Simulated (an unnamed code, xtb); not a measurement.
# Two structures of CH2BrClFGa

We compare X, a singlet given by its coordinates, with Y, `[F][Ga]([Br])[CH2]Cl`, a singlet. Both are isolated molecules in the gas phase, relaxed with PBE0-D3(BJ)/pcseg-1; the shapes shown needn't be the lowest conformers.

X (Å):

```xyz
7

C    -0.0302   -0.2639   -0.6441
Br   -1.2967    0.8570    0.3638
Cl   -0.6907   -3.4089    1.0386
F    -1.9222   -2.5586   -1.8956
Ga   -0.8698   -2.0261   -0.5760
H     0.0356    0.1555   -1.6498
H     0.9297   -0.1993   -0.1291
```

Close contacts (Å): C1–Br2 1.97, C1–Ga5 1.95, Br2–Ga5 3.06, Cl3–Ga5 2.13, F4–Ga5 1.77, C1–H6 1.09, C1–H7 1.09.

Y (Å):

```yaml
atoms:
  - { symbol: C, position_ang: [0.2150, -0.3028, -1.1832] }
  - { symbol: Br, position_ang: [0.8147, 3.4484, -0.9069] }
  - { symbol: Cl, position_ang: [1.9032, -0.3612, -1.7497] }
  - { symbol: F, position_ang: [-2.0553, 1.7095, -0.1773] }
  - { symbol: Ga, position_ang: [-0.3864, 1.5222, -0.7533] }
  - { symbol: H, position_ang: [-0.4289, -0.7246, -1.9623] }
  - { symbol: H, position_ang: [0.1235, -0.9355, -0.2940] }
```

Task: Estimate which is lower in electronic energy at CCSD(T)/def2-SVP + ΔMP2/def2-TZVPP, and by roughly how much.

Result: Too close to call at this level: CCSD(T)/def2-SVP + ΔMP2/def2-TZVPP gives E(Y) − E(X) = +1.97 kcal/mol.

How the difference moves with the method:

| level | geometry | E(Y) − E(X) (kcal/mol) | departure from the last row (kcal/mol) | job, with rough time for the two |
| --- | --- | --- | --- | --- |
| PBE0-D3(BJ)/pcseg-1 | PBE0-D3(BJ)/pcseg-1 | −0.69 | −2.66 | optimisation, 2.3 min |
| HF/def2-SVP | PBE0-D3(BJ)/pcseg-1 | +1.58 | −0.39 | part of the CCSD(T) run |
| MP2/def2-SVP | PBE0-D3(BJ)/pcseg-1 | +1.64 | −0.33 | part of the CCSD(T) run |
| CCSD(T)/def2-SVP | PBE0-D3(BJ)/pcseg-1 | +1.64 | −0.34 | single point |
| CCSD(T)/def2-SVP + ΔMP2/def2-TZVPP | PBE0-D3(BJ)/pcseg-1 | +1.97 |  | single point, 34 s |

PBE0-D3(BJ)/pcseg-1 puts the two in the other order. The largest departure from CCSD(T)/def2-SVP + ΔMP2/def2-TZVPP is that of PBE0-D3(BJ)/pcseg-1, 2.66 kcal/mol. Levels run at GFN2-xTB geometries aren't shown. The last row adds to CCSD(T) the change of the MP2 difference between the two basis sets, here +0.34 kcal/mol.

With harmonic frequencies from PBE0-D3(BJ)/pcseg-1 (ideal gas, rigid rotor, one conformer each, 298.15 K, 1 atm): on the last row, ΔE + ΔZPE = +2.04 kcal/mol. A mode under 50 cm⁻¹ makes harmonic enthalpies and free energies unreliable, so none is given.

The correlated steps freeze 25 core orbitals; the filled d shell of Br and Ga is correlated, in a basis made for valence electrons. Programs: unnamed code; the last row on 2 threads of Intel(R) Xeon(R) 6975P-C (Granite Rapids) on a shared host.
